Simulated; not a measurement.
Question: These are the eigenvalues of the occupied orbitals of an atom or ion with whole-number occupations (Ry). Method: scalar-relativistic Kohn-Sham, LDA (Slater exchange, VWN5 correlation), spin-polarised, spherical densities, finite nucleus; Fermi nuclear charge, rms radius of each element as measured or else 0.836 A^(1/3) + 0.57 fm; computed with a radial shooting solver on a logarithmic mesh with Libxc functionals.

1s down: -6955.625
1s up: -6955.625
2s up: -1346.185
2s down: -1346.178
2p up: -1165.398
2p down: -1165.393
3s up: -409.8196
3s down: -409.7030
3p up: -358.2028
3p down: -358.0839
3d up: -307.4119
3d down: -307.3188
4s up: -169.4435
4s down: -169.2868
4p up: -151.1663
4p down: -151.0188
4d up: -131.4295
4d down: -131.2828
4f up: -111.6527

Which element is it, and in what charge state? The configuration may be excited. Open shells, if any, are filled with parallel spins first.

Answer: Z = 84, polonium, charge +37: Po37+ in [Kr] 4d10 4f1. The list shows which subshells hold electrons but not how many an open one holds; the 1s level, -3477.8 hartree, gives Z - s = 83.4 by -(Z - s)^2/2, which with screening and relativity narrows Z to a few neighbours, and the depths of the outer levels then fix element, charge and occupations together.

Time and hardware: the run behind this took 0.18 s of wall time on one thread (processor not recorded).
